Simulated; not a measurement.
Stepwise reaction of `C[SiH](O)O[SiH](O)O` with hydrogen, as a gas-phase model of exchange steps in deposition or etching. ΔE in kJ/mol.

Computed with an electronic-structure code on PBE0-D4/def2-TZVP structures; ΔE is electronic, products minus reactants. CCSD(T)/CBS adds triple-zeta CCSD(T) − MP2 to the extrapolated MP2 energy (def2 sets, frozen cores). This one scheme is used for every species. Functionals use def2-TZVPP. B3LYP here is the variant with VWN-RPA as its local correlation; programs differ in this. One conformer a species, not always the lowest.

```tsv
step	reaction	PBE-D4	B3LYP-D4	ωB97M-V	CCSD(T)/CBS
2	`C[SiH](O)O[SiH2]O` + H₂ → `C[SiH](O)O[SiH3]` + H₂O	89.2	93.8	96.2	92.1
3	`C[SiH](O)O[SiH3]` + H₂ → `C[SiH2]O[SiH3]` + H₂O	91.3	97.2	98.1	94.7
```

(1) Give the row of step 1, `C[SiH](O)O[SiH](O)O` + H₂ → `C[SiH](O)O[SiH2]O` + H₂O. (An estimate is asked.)

(2) By hand: ΔE of the 3 steps together at CCSD(T)/CBS.

Results:

(1) The program gave:
| step | reaction | PBE-D4 | B3LYP-D4 | ωB97M-V | CCSD(T)/CBS |
| --- | --- | --- | --- | --- | --- |
| 1 | `C[SiH](O)O[SiH](O)O` + H₂ → `C[SiH](O)O[SiH2]O` + H₂O | 99.3 | 106.0 | 107.0 | 104.2 |

(2) (104.2) + (92.1) + (94.7) = 291.0 kJ/mol, or 97.0 kJ/mol a step.

In ΔE step 2 is the lowest and step 1 the highest. All are uphill at CCSD(T)/CBS. PBE-D4 differs from CCSD(T)/CBS by -4.9 to -2.9 kJ/mol a step. Isolated molecules leave out the surface, adducts and barriers. Largest T1 diagnostic: 0.011.

Wall-clock times of runs on species here (2 to 15 atoms): B97M-V/def2-TZVPP single point (3 runs), 0.15 to 16 s each on 2 threads; PBE0-D4/def2-TZVP relaxation (6 runs), 0.15 s to 2.1 min each on 2 threads, plus one NVIDIA H100 GPU for 3 of the runs. The processor was AMD EPYC 7R13 (where recorded). Some hosts and some GPUs were shared, so the times are rough. The program was a development build.
